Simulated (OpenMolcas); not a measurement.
# Multiconfigurational calculation on Cm4+

Cm4+ with its 6 nearest chloride ions at 2.552 Å, on the Zr site of Cs2ZrCl6 (a = 10.407 Å, distance in the model lattice 2.446 Å). The rest of the host is ab initio model potentials to 7.6 Å and point charges beyond; the distance is set by hand and nothing relaxes. Ligand basis ANO-RCC-VDZP.

Input, with the lattice sites abridged:

```
&GATEWAY
Basis set
Cm.ANO-RCC-VDZP.
Cm1 0.0 0.0 0.0 Angstrom
End of basis
Basis set
Cl.ANO-RCC-VDZP.
L1 2.552000 0.000000 0.000000 Angstrom
L2 0.000000 2.552000 0.000000 Angstrom
L3 0.000000 0.000000 2.552000 Angstrom
End of basis
Basis set
Cs.EMB-AIMP.Seijo.0s.0s.ECP.Cs2ZrCl6.
PseudoCharge
* 4 symmetry-unique lattice sites within 7.6 angstrom
End of basis
Basis set
Cl.EMB-AIMP.Seijo.0s.0s.ECP.Cs2ZrCl6.
PseudoCharge
* 12 symmetry-unique lattice sites within 7.6 angstrom
End of basis
Basis set
Zr.EMB-AIMP.Seijo.0s.0s.ECP.Cs2ZrCl6.
PseudoCharge
* 6 symmetry-unique lattice sites within 7.6 angstrom
End of basis
Symmetry
XYZ
AngMom=0.0 0.0 0.0
AMFI
RICD
XField
1385 Angstrom 0
* Evjen-weighted lattice charges
&SEWARD
&RASSCF
FileOrb=start.orb
Symmetry=1
Spin=7
nActEl=6 0 0
Inactive=48 49
Ras2=0 7
CIRoot=7 7 1
SDav=7
CIMx=300
Iter=150 100
PrWF=0.3
OrbListing=Nothing
MaxOrb=0
LevShft=1.0
>>> COPY $Project.JobIph JOB001
&RASSCF
FileOrb=start.orb
Symmetry=1
Spin=5
nActEl=6 0 0
Inactive=48 49
Ras2=0 7
CIRoot=140 140 1
SDav=140
CIMx=300
Iter=150 100
PrWF=0.3
OrbListing=Nothing
MaxOrb=0
CIOnly
LevShft=1.0
>>> COPY $Project.JobIph JOB002
&RASSCF
FileOrb=start.orb
Symmetry=1
Spin=3
nActEl=6 0 0
Inactive=48 49
Ras2=0 7
CIRoot=162 162 1
SDav=588
CIMx=300
Iter=150 100
PrWF=0.3
OrbListing=Nothing
MaxOrb=0
CIOnly
LevShft=1.0
>>> COPY $Project.JobIph JOB003
&RASSCF
FileOrb=start.orb
Symmetry=1
Spin=1
nActEl=6 0 0
Inactive=48 49
Ras2=0 7
CIRoot=162 162 1
SDav=490
CIMx=300
Iter=150 100
PrWF=0.3
OrbListing=Nothing
MaxOrb=0
CIOnly
LevShft=1.0
>>> COPY $Project.JobIph JOB004
&RASSI
NrOfJobIphs=3 7 88 73
1 2 3 4 5 6 7
1 2 3 4 5 6 7 8 9 10 11 12 13 14 15 16 17 18 19 20 21 22 23 24 25 26 27
28 29 30 31 32 33 34 35 36 37 38 39 40 41 42 43 44 45 46 47 48 49 50 51
52 53 54 55 56 57 58 59 60 61 62 63 64 65 66 67 68 69 70 71 72 73 74 75
76 77 78 79 80 81 82 83 84 85 86 87 88
1 2 3 4 5 6 7 8 9 10 11 12 13 14 15 16 17 18 19 20 21 22 23 24 25 26 27
28 29 30 31 32 33 34 35 36 37 38 39 40 41 42 43 44 45 46 47 48 49 50 51
52 53 54 55 56 57 58 59 60 61 62 63 64 65 66 67 68 69 70 71 72 73
IphNames
JOB001
JOB002
JOB003
EJob
SpinOrbit
DIPRint=1.0
SOCoupling=1000.0
Subsets=2
Property=9
'ANGMOM' 1 'ANGMOM' 2 'ANGMOM' 3 'MLTPL  1' 1 'MLTPL  1' 2 'MLTPL  1' 3
'AMFI' 1 'AMFI' 2 'AMFI' 3
SOProperty=3
'ANGMOM' 1 'ANGMOM' 2 'ANGMOM' 3
```

Launched by
```bash
OMP_NUM_THREADS=1 MOLCAS_MEM=2457 MOLCAS_PROJECT=a pymolcas a.inp > a.log  # once for each step of the input, in one work folder
```

A driver script runs the steps one by one and writes start.orb anew before each from the orbitals found so far, so a CI-only block uses the converged orbitals of the first block.

Output, cut to the results:

```
--- SEWARD ---
Basis set label: CM.ANO-RCC...8S7P5D3F1G.

      Electronic valence basis set:
      ------------------
      Associated Effective Charge  96.000000 au
      Associated Actual Charge     96.000000 au
      Nuclear Model: Point charge

      Shell  nPrim  nBasis  Cartesian Spherical Contaminant
         s      26       8        X
         p      23       7        X
         d      17       5                 X
         f      13       3                 X
         g       5       1                 X
                  Relativistic Douglas-Kroll-Hess integrals:
                    - DKH order of Hamiltonian: 2
                    - DKH order of Properties : 0
                  Atomic mean-field integrals
--- RASSCF ---
Wave function specifications:
      -----------------------------

      Number of closed shell electrons         194
      Number of electrons in active shells       6
      Max number of holes in RAS1 space          0
      Max nr of electrons in RAS3 space          0
      Number of inactive orbitals               97
      Number of active orbitals                  7
      Number of secondary orbitals              88
      Spin quantum number                      3.0
      State symmetry                             1
Orbital specifications:
      -----------------------

      Symmetry species                           1   2
                                                ag  au
      Frozen orbitals                            0   0
      Inactive orbitals                         48  49
      Active orbitals                            0   7
      RAS1 orbitals                              0   0
      RAS2 orbitals                              0   7
      RAS3 orbitals                              0   0
      Secondary orbitals                        48  40
      Deleted orbitals                           0   0
      Number of basis functions                 96  96
      Number of CSFs                             7
      Number of root(s) required                 7
      Iter CI   SX   CI       RASSCF       Energy    max ROT     max BLB   max BLB  Level Ln srch  Step   QN
          iter iter root      energy       change     param      element    value   shift minimum  type update
 Nr of preliminary CI iterations:   1
      Total energies have been shifted. Add               -33000.00 au
        1   1    9    0  -956.07875470    0.00E+00   7.40E-02   48  60 1  3.41E-01*  1.46   0.00    SX    NO
        2   1    9    0  -956.73684290   -6.58E-01* -6.91E-02   48  60 1  2.55E-01*  1.09   0.00    SX    NO
        3   1    9    0  -956.97626689   -2.39E-01* -4.57E-02   48  60 1  1.56E-01*  0.95   0.00    SX    NO
        4   1    9    0  -957.05313268   -7.69E-02*  2.54E-02   48  60 1  8.34E-02*  0.86   0.00    SX    NO
        5   1    9    0  -957.07705191   -2.39E-02*  2.42E-02   48  60 1  4.41E-02*  0.83   2.11    LS   YES
        6   1    9    0  -957.08630832   -9.26E-03* -5.58E-03   27  67 2  1.16E-02*  0.79   1.17    QN   YES
        7   1    8    0  -957.08834074   -2.03E-03*  2.41E-03   26  69 1  4.81E-03*  0.80   1.44    LS   YES
        8   1    8    0  -957.08855151   -2.11E-04* -1.60E-03   42  60 1  4.00E-03*  0.80   1.02    QN   YES
        9   1    8    0  -957.08874782   -1.96E-04* -1.70E-03   19  67 1  1.76E-03*  0.80   1.50    QN   YES
       10   1    7    0  -957.08880547   -5.77E-05* -5.66E-04   13  60 2 -6.40E-04*  0.80   1.10    QN   YES
       11   1    7    0  -957.08881123   -5.76E-06*  2.93E-04   21  68 2  2.34E-04*  0.80   1.36    QN   YES
       12   1    6    0  -957.08881277   -1.54E-06*  1.04E-04   48  60 1 -1.57E-04*  0.80   1.25    QN   YES
       13   1    6    0  -957.08881299   -2.19E-07* -4.52E-05   48  60 1 -8.13E-05   0.80   1.33    QN   YES
       14   1    5    0  -957.08881303   -3.87E-08*  1.87E-05   48  60 1 -2.54E-05   0.80   1.25    QN   YES
       15   1    5    0  -957.08881303   -5.93E-09   9.97E-06   48  60 1 -6.88E-06   0.80   1.40    QN   YES
      Convergence after 15 iterations
       16   1    5    0  -957.08881303   -1.42E-09   9.97E-06   48  94 1 -3.68E-06   0.80   1.40    QN   YES
      Natural orbitals and occupation numbers for root  1
      sym 2:   1.000000   1.000000  -0.000000   1.000000   1.000000   1.000000   1.000000
      Natural orbitals and occupation numbers for root  2
      sym 2:  -0.000000   1.000000   1.000000   1.000000   1.000000   1.000000   1.000000
      Natural orbitals and occupation numbers for root  3
...
--- RASSI ---
SPIN-FREE ENERGIES:
  (Shifted by EMIN (a.u.) =     -33957.0954104049)

 SF State       Relative EMIN(au)   Rel lowest level(eV)    D:o, cm**(-1)

     1             0.0000000000        0.0000000000              0.0000
     2             0.0000000000        0.0000000000              0.0000
     3             0.0000000000        0.0000000000              0.0000
     4             0.0107626381        0.2928663033           2362.1260
     5             0.0107626381        0.2928663033           2362.1260
     6             0.0107626381        0.2928663033           2362.1260
     7             0.0138936905        0.3780665777           3049.3126
     8             0.0896863617        2.4404902281          19683.8812
     9             0.0896863617        2.4404902281          19683.8812
    10             0.0896863617        2.4404902281          19683.8812
    11             0.0932789429        2.5382493440          20472.3616
    12             0.0932789429        2.5382493440          20472.3616
    13             0.0963820428        2.6226889938          21153.4133
    14             0.0963820428        2.6226889938          21153.4133
    15             0.0963820428        2.6226889938          21153.4133
    16             0.0978450941        2.6625006489          21474.5160
    17             0.0978450941        2.6625006489          21474.5160
    18             0.0986278276        2.6837999125          21646.3061
    19             0.0986278276        2.6837999125          21646.3061
    20             0.0986278276        2.6837999125          21646.3061
    21             0.1020231309        2.7761908214          22391.4890
    22             0.1020231309        2.7761908214          22391.4890
    23             0.1020231309        2.7761908214          22391.4890
    24             0.1054954146        2.8706764745          23153.5672
    25             0.1055943222        2.8733678854          23175.2749
...
```

Spin-orbit levels above the lowest (labels of O, the rotations of Oh):

```csv
E (cm-1),Degeneracy,Label,2S+1,J,|mJ| (%)
0.0,1,A1,7 (57 %),0.39,0 (98)
2478,3,T1,7 (69 %),1.16,1 (66)
5295,2,E,7 (83 %),2.13,2 (50)
5920,3,T2,7 (83 %),2.17,1 (64)
8414,3,T2,7 (88 %),3.14,1 (38)
8593,1,A2,7 (90 %),3.19,2 (98)
8596,3,T1,7 (89 %),3.15,3 (41)
10408,3,T2,7 (89 %),4.00,3 (52)
11290,3,T1,7 (88 %),4.18,1 (50)
11310,1,A1,7 (88 %),4.11,0 (56)
11395,2,E,7 (89 %),4.22,2 (47)
12693,3,T2,7 (85 %),5.17,5 (32)
12857,3,T1,7 (85 %),4.88,3 (53)
13030,2,E,7 (86 %),4.98,2 (48)
14016,3,T1,7 (86 %),5.03,1 (33)
14611,1,A2,7 (75 %),5.87,2 (69)
14749,3,T2,7 (79 %),5.84,1 (46)
14828,2,E,7 (81 %),5.81,0 (39)
15626,3,T2,7 (78 %),5.88,5 (40)
15740,3,T1,7 (78 %),5.94,3 (30)
```

High states are left out of the spin-orbit mixing, so the order of close 5f levels may be wrong. Without dynamic correlation the ligand-field splitting of an f shell can come out too small, at times by half. The first state left out of the spin-orbit step lies near 39000 cm-1 above the lowest spin-free state of the reference (among the parities and spins computed), and the lists stop at four fifths of that energy or lower. No measured value stands beside these numbers; the geometry was set by hand and not optimised.

The RASSCF and RASSI steps took 2.5 min on 1 thread of Arm Neoverse V2 (shared host); the integral step is not counted.
